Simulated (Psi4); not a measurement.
C2H7ClN2Sn, singlet, geometry from GFN2-xTB (such geometries of metal compounds can be far from the true shape) (core potentials on Sn).

Here is a job for Psi4.
```
memory 2 GB

molecule {
0 1
C     2.88456040   -0.40779447   -0.26587523
C     1.77537605   -0.55575864   -0.95623864
Sn   -0.19863721    0.01589381   -0.22873258
N    -1.04457781    1.80188759   -0.77724274
N    -1.56682769   -1.34802943   -0.89005088
Cl   -0.15105011    0.12777130    2.09973325
H     2.89584754    0.00439409    0.73011328
H     3.84289320   -0.70750391   -0.66743496
H     1.77155044   -0.97888350   -1.94871736
H    -1.08006475    1.92369688   -1.78196911
H    -0.55226305    2.60424008   -0.40333933
H    -2.51235007   -0.99135382   -0.81406668
H    -1.54568109   -2.21708054   -0.36968323
}

set {
  basis def2-svpd
}

energy('cam-b3lyp')
print_variables()
```

Task: What does this run give for the total energy, number of basis functions, dipole moment, nuclear repulsion energy?

Result: 
The total energy is -864.087660 Ha. The number of basis functions is 195, the dipole moment comes out as 2.55 D and the nuclear repulsion energy is 418.1664 Eh.
